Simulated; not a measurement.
Relaxation of a periodic cell of 18 atoms, H11C2NO4 (contents 4 H2O + 1 CH3CN, density as packed 0.91 g/cm³ with natural masses), to a largest force component of 0.3 eV/Å in at most 15 steps.

All numbers below come from an electronic-structure code, DFT r2SCAN-D3(BJ), scalar-relativistic, plane waves, PAW. Settings: cutoff 500 eV, k mesh 1x1x1, fermi-dirac smearing 0.02 eV, no spin polarisation.

```xyz
18
Lattice="5.9155 0.0000 0.0000 0.0000 5.9155 0.0000 0.0000 0.0000 5.9155" Properties=species:S:1:pos:R:3
O 1.605 2.251 1.235
H 2.559 2.329 1.091
H 1.447 1.296 1.253
O 4.724 5.539 1.007
H 4.325 4.849 0.457
H 4.034 6.215 1.073
O 1.561 4.585 0.280
H 1.469 5.033 -0.573
H 2.512 4.619 0.462
O 5.693 5.277 4.326
H 5.386 4.363 4.411
H 6.413 5.224 3.679
C 3.652 2.803 3.767
C 3.145 4.165 3.620
N 2.736 5.264 3.502
H 3.606 2.495 4.813
H 3.053 2.113 3.170
H 4.689 2.750 3.430
```

Problem. Where does it end, and by what steps?

Solution. The run ended unconverged. Limits of this set-up: coarse k mesh. After 14 steps the energy has fallen by 2.436 eV; H11 moved furthest, 1.61 Å.

| step | energy less start (eV) | largest force component (eV/Å) | accepted |
| --- | --- | --- | --- |
| 0 | 0.0000 | 3.104 | yes |
| 1 | -0.5166 | 1.239 | yes |
| 2 | -0.7502 | 1.834 | yes |
| 3 | -1.0160 | 1.726 | yes |
| 4 | -1.2737 | 1.576 | yes |
| 5 | -1.4935 | 1.870 | yes |
| 6 | -1.7213 | 1.371 | yes |
| 7 | -1.8436 | 2.248 | yes |
| 8 | -2.0012 | 1.722 | yes |
| 9 | -2.1046 | 1.188 | yes |
| 10 | -2.2842 | 0.415 | yes |
| 11 | -2.3608 | 0.323 | yes |
| 12 | -2.3862 | 0.888 | yes |
| 13 | -2.4334 | 0.420 | yes |
| 14 | -2.4364 | 0.974 | yes |

```xyz
18
Lattice="5.9155 0.0000 0.0000 0.0000 5.9155 0.0000 0.0000 0.0000 5.9155" Properties=species:S:1:pos:R:3
O 2.172 1.673 1.498
H 1.848 2.507 1.100
H 1.424 1.063 1.453
O 3.974 5.643 0.630
H 4.532 5.849 -0.132
H 3.483 6.458 0.853
O 1.514 4.140 0.436
H 1.020 4.443 -0.339
H 2.361 4.627 0.410
O 5.938 5.713 4.118
H 5.344 5.557 3.340
H 6.840 5.641 3.755
C 3.921 2.575 4.131
C 3.262 3.771 3.681
N 2.715 4.725 3.332
H 3.911 2.548 5.221
H 3.397 1.692 3.738
H 4.954 2.540 3.779
```

The run took 4.6 min on 1 thread of Arm Neoverse V1, with other jobs on the host, peak memory 0.69 GiB.
